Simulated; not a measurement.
Gas-phase electronic energies from the program, PBE0-D4/def2-TZVP geometries. CCSD(T)/CBS adds triple-zeta CCSD(T) − MP2 to the extrapolated MP2 energy (def2 sets, frozen cores). DFT in def2-TZVPP. B3LYP here is the variant with VWN-RPA as its local correlation; programs differ in this. Each species was taken in one conformer, which may not be the lowest.

Consider the substitution at a C–Si bond: `C[Si]1(F)[SiH2]S1` + `N[SiH](N)S` → `CN[SiH](N)S` + `F[SiH]1[SiH2]S1`.

`C[Si]1(F)[SiH2]S1`:

Cartesian coordinates in Å:
```
C -0.181 1.485 -0.922
Si 0.099 -0.299 -0.523
F 0.766 -0.984 -1.806
Si 0.333 -1.260 1.485
S -1.510 -1.388 0.335
H -0.609 1.999 -0.060
H -0.874 1.573 -1.762
H 0.758 1.969 -1.196
H 0.196 -0.536 2.774
H 1.022 -2.559 1.675
```

`N[SiH](N)S`:

```xyz
10

N    -1.302   -0.678   -0.532
Si    0.140   -0.159    0.220
N     1.160    0.385   -1.031
S     0.105    1.540    1.538
H    -1.836   -0.042   -1.104
H    -1.901   -1.332   -0.055
H     0.553   -1.319    1.055
H     1.979    0.936   -0.836
H     1.235   -0.133   -1.890
H    -0.132    0.802    2.635
```

`CN[SiH](N)S`:

Z-matrix (Å, degrees):
```
C
N 1 1.447
H 1 1.094 2 111.1
H 1 1.097 2 113.3 3 122.0
H 1 1.093 2 109.4 3 -118.1
Si 2 1.705 1 124.0 3 148.2
H 2 1.009 1 113.5 3 -59.6
S 6 2.154 2 119.6 1 81.6
N 6 1.704 2 106.0 1 -163.6
H 6 1.489 2 104.4 1 -35.8
H 8 1.342 6 93.8 2 -94.5
H 9 1.007 6 120.7 2 46.6
H 9 1.006 6 120.8 2 -162.4
```

`F[SiH]1[SiH2]S1`:

Z-matrix (Å, degrees):
```
Si
Si 1 2.236
S 1 2.119 2 59.8
F 1 1.595 2 121.7 3 104.2
H 1 1.476 2 127.5 3 -101.8
H 2 1.482 1 124.1 3 99.5
H 2 1.481 1 121.7 3 -100.3
```

| level | ΔE (kJ/mol) |
| --- | --- |
| B3LYP-D4 | 90.7 |
| ωB97M-V | 95.2 |
| PBE | 91.7 |
| HF/def2-TZVPP | 86.0 |
| MP2/def2-TZVPP | 96.9 |
| CCSD/def2-TZVPP | 91.2 |
| CCSD(T)/def2-TZVPP | 91.9 |
| CCSD/CBS(def2) | 93.7 |

Question: What does CCSD(T)/CBS give? (Best estimate.)

Answer: Computed: +94.4 kJ/mol. The listed levels differ from it by -3.7, 0.8, -2.7, -8.4, 2.5, -3.2, -2.5, -0.7 kJ/mol.

Largest T1 diagnostic among the species: 0.014.

In def2-TZVPP, CCSD(T) changes the Hartree–Fock value by +5.9 kJ/mol (the triples alone add +0.7 kJ/mol) and MP2 changes it by +10.9 kJ/mol.

CCSD(T)/CBS has its own doubt, a few kJ/mol and more with outer-core shells, so smaller differences from it don't rank the levels.

Wall times of runs on species here (7 to 13 atoms): PBE0-D4/def2-TZVPP single point (4 runs), 2.5 to 4.7 s each on 2 to 4 threads; B3LYP-D4/def2-TZVPP single point (4 runs), 4 to 7 s each on 2 to 4 threads; B97M-V/def2-TZVPP single point (2 runs), 8.5 to 15 s each on 2 threads; PBE0-D4/def2-TZVP relaxation (4 runs), 20 s to 2.1 min each on 2 to 4 threads; CCSD(T)/def2-TZVPP single point (4 runs), 45 s to 4.1 min each on 2 to 4 threads; PBE0-D4/def2-TZVP vibrational analysis (2 runs), 83 s to 3.1 min each on 2 threads. They ran on various Arm Neoverse and Intel Xeon processors. The hosts were shared, and the program was a development build.
